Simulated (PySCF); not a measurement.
## Finite-field polarisability of Ne²⁺ (neon, charge +2)

[He] 2s2 2p4, high-spin 3P determinant. All numbers are calculated (PySCF 2.14, scalar relativity by spin-free X2C-1e, in aug-cc-pVQZ-DK (6s5p4d3f2g, 80 functions)). Frozen: 1s2. Energy changes in a uniform field (μhartree):

```tsv
axis	F (au)	HF	MP2	CCSD	CCSD(T)
x	0.015	-101.444	-101.818	-101.716	-101.819
x	0.03	-405.789	-407.290	-406.885	-407.298
y	0.017	-98.535	-101.121	-101.477	-101.684
y	0.034	-394.217	-404.570	-405.992	-406.820
```

By symmetry the remaining axis equals x.

Task: Derive α along x at CCSD(T) from the two fields.

Result: With ΔE = −αF²/2 − γF⁴/24, α = −(16 ΔE(F) − ΔE(2F))/(6F²) = 0.9050 bohr³.

Task: And the mean polarisability at each level?

Result: The components xx, yy, zz at CCSD(T) are 0.9050, 0.7036, 0.9050, the third axis being equal by symmetry to one of the two computed. Means: HF 0.8284, MP2 0.8366, CCSD 0.8368, CCSD(T) 0.8379 bohr³.
